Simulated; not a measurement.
Cm, configuration [Rn] 5f7 6d1 7s2. Calculated with a radial shooting solver on a logarithmic mesh with Libxc functionals: scalar-relativistic Kohn-Sham, PBE, spin-polarised, spherical densities, point nucleus; open shells are filled with parallel spins first (spin-orbit coupling, left out, can overturn this in heavy ions).

X-ray form factor f0, the Fourier transform of the density (f0(0) = 96):

| sin(theta)/lambda (1/angstrom) | f0 (electrons) |
|---|---|
| 0.05 | 94.334 |
| 0.1 | 90.416 |
| 0.15 | 85.784 |
| 0.2 | 81.066 |
| 0.25 | 76.443 |
| 0.3 | 72.039 |
| 0.4 | 64.227 |
| 0.5 | 57.784 |
| 0.6 | 52.409 |
| 0.8 | 43.841 |
| 1 | 37.342 |
| 1.25 | 31.096 |
| 1.5 | 26.091 |
| 2 | 18.855 |

The run behind this took 0.4 s on one thread of Arm Neoverse V2. The host was shared with other jobs, which can slow a run.
